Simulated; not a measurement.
All-electron atom: Zr+ in [Kr] 4d2 5s1. Method: scalar-relativistic Kohn-Sham, TASK exchange with Perdew-Wang LDA correlation, spin-polarised, spherical densities, finite nucleus; open shells are filled with parallel spins first (spin-orbit coupling, left out, can overturn this in heavy ions); meta-GGA in the generalised Kohn-Sham scheme; Fermi nuclear charge, rms radius 4.2694 fm; computed with a radial shooting solver on a logarithmic mesh with Libxc functionals.

Radial electron density D(r) = 4 pi r^2 rho(r):

| r (bohr) | D(r) (e/bohr) | spin D(r) |
|---|---|---|
| 0.002242 | 2.963 | 0.000427 |
| 0.002589 | 3.796 | 0.000545 |
| 0.003014 | 4.907 | 0.000703 |
| 0.003481 | 6.226 | 0.000889 |
| 0.00402 | 7.854 | 0.00112 |
| 0.004642 | 9.841 | 0.00139 |
| 0.005404 | 12.38 | 0.00174 |
| 0.006241 | 15.25 | 0.00212 |
| 0.007208 | 18.60 | 0.00256 |
| 0.008391 | 22.63 | 0.00306 |
| 0.009691 | 26.88 | 0.00355 |
| 0.01119 | 31.42 | 0.00402 |
| 0.01293 | 36.08 | 0.00441 |
| 0.01505 | 40.82 | 0.00466 |
| 0.01738 | 44.81 | 0.00462 |
| 0.02007 | 47.93 | 0.00422 |
| 0.02318 | 49.83 | 0.00334 |
| 0.02698 | 50.28 | 0.00182 |
| 0.03116 | 49.24 | -0.000163 |
| 0.03599 | 47.12 | -0.00253 |
| 0.04156 | 44.61 | -0.00491 |
| 0.04838 | 42.63 | -0.00681 |
| 0.05588 | 42.46 | -0.00718 |
| 0.06453 | 44.61 | -0.00519 |
| 0.07513 | 49.32 | 0.000431 |
| 0.08676 | 54.94 | 0.00978 |
| 0.1002 | 59.75 | 0.0234 |
| 0.1157 | 61.64 | 0.0412 |
| 0.1347 | 59.05 | 0.0647 |
| 0.1556 | 52.69 | 0.0918 |
| 0.1797 | 44.87 | 0.124 |
| 0.2075 | 38.85 | 0.159 |
| 0.2416 | 37.15 | 0.193 |
| 0.279 | 39.90 | 0.211 |
| 0.3222 | 44.09 | 0.203 |
| 0.3751 | 45.83 | 0.158 |
| 0.4332 | 42.35 | 0.0887 |
| 0.5003 | 34.28 | 0.0215 |
| 0.5778 | 24.45 | -0.00605 |
| 0.6726 | 15.79 | 0.0425 |
| 0.7768 | 11.10 | 0.175 |
| 0.8971 | 9.543 | 0.371 |
| 1.036 | 9.389 | 0.591 |
| 1.206 | 8.957 | 0.805 |
| 1.393 | 7.631 | 0.957 |
| 1.609 | 5.710 | 1.05 |
| 1.858 | 3.823 | 1.09 |
| 2.163 | 2.342 | 1.07 |
| 2.498 | 1.496 | 0.991 |
| 2.885 | 1.017 | 0.855 |
| 3.358 | 0.6897 | 0.651 |
| 3.878 | 0.4408 | 0.433 |
| 4.479 | 0.2406 | 0.239 |
| 5.173 | 0.1066 | 0.106 |
| 6.022 | 0.03494 | 0.0349 |
| 6.955 | 0.009399 | 0.00940 |
| 8.032 | 0.001924 | 0.00192 |
| 9.276 | 0.0002871 | 0.000287 |

D(r) has 3 maxima, at r = 0.0261, 0.116, 0.366 bohr, and minima at 0.0528, 0.234 bohr, inside which lie 2.04, 11.02 electrons.

Timing: the run behind this took 0.28 s of wall time on one thread (processor not recorded).
